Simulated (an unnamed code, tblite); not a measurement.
Cost and result up the ladder for C₁₀HCo₃O₉ (relaxed from a model of Co3(CO)9(mu3-CH), whose bonding it doesn't keep) (23 atoms). Total charge 0; singlet. Geometry: PBE-D4/def2-SVP.

```xyz
23

C     1.123   -0.495   -0.299
H     2.105   -0.927   -0.559
Co   -0.536   -1.313    0.148
C     0.103   -2.949   -0.020
O     0.522   -4.021   -0.131
C    -2.263   -1.537    0.613
O    -3.366   -1.702    0.911
C    -0.058   -0.955    2.008
O    -0.126   -1.439    3.072
Co    0.590    0.659    1.118
C     0.707    2.100   -0.196
O     1.041    3.219   -0.289
C     2.213    0.748    1.805
O     3.277    0.807    2.256
C    -0.427    1.689    2.191
O    -1.065    2.353    2.889
Co   -0.047    0.651   -1.267
C     1.018    0.730   -2.672
O     1.716    0.782   -3.592
C    -1.055   -0.965   -1.703
O    -1.648   -1.454   -2.587
C    -1.463    1.678   -1.701
O    -2.362    2.341   -1.996
```

The unnamed code on 2 threads of AMD EPYC 7R13 on a shared host and a share (18 GiB) of an NVIDIA H100 80GB HBM3; xTB runs through tblite on one thread. Times are rough, summed over both states, and most runs start from the orbitals of an earlier one. No level here is sound enough to serve as a yardstick. The other state is a doublet.

The xTB rows come from tblite. Single mean-field runs in def2-TZVP are fitted with def2-universal-jkfit. HOMO above LUMO, or a gap near zero within one spin, warns that the state may not be the lowest or that an electron is smeared out.

Raw xTB energies of ions are shifted by several eV.

```csv
level,functions,vertical IE (eV),remarks
PBE-D4/def2-TZVP (with forces),730,8.43,"gap within one spin near zero (+1 doublet), restricted SCF unstable in HF (singlet)"
PBE0-D4/def2-TZVP,730,8.22,restricted SCF unstable in HF (singlet)
GFN1-xTB,105,14.93,–
GFN2-xTB,104,13.16,–
ωB97X-V/def2-TZVP (with forces),730,8.10,restricted SCF unstable in HF (singlet)
```

(1) Estimate how long each takes.

## Answers

(1) PBE-D4/def2-TZVP (with forces) 19 s; PBE0-D4/def2-TZVP 31 s; ωB97X-V/def2-TZVP (with forces) 36 s. On shared hardware such times vary by a factor of up to 3.

Wall times with 23 atoms in the input: PBE-D4/def2-TZVP single point in the unnamed code (2 runs), 7 to 12 s each on one NVIDIA H100 GPU, with 2 threads; PBE0-D4/def2-TZVP single point in the unnamed code (2 runs), 4.7 to 26 s each on one NVIDIA H100 GPU, with 2 threads; wB97X-V/def2-TZVP single point in the unnamed code (2 runs), 14 to 22 s each on one NVIDIA H100 GPU, with 2 threads. They ran on 2 threads of AMD EPYC 7R13, plus one NVIDIA H100 GPU. Each time covers all that its run computed. The machines and some GPUs were shared, and the unnamed code was a development build.
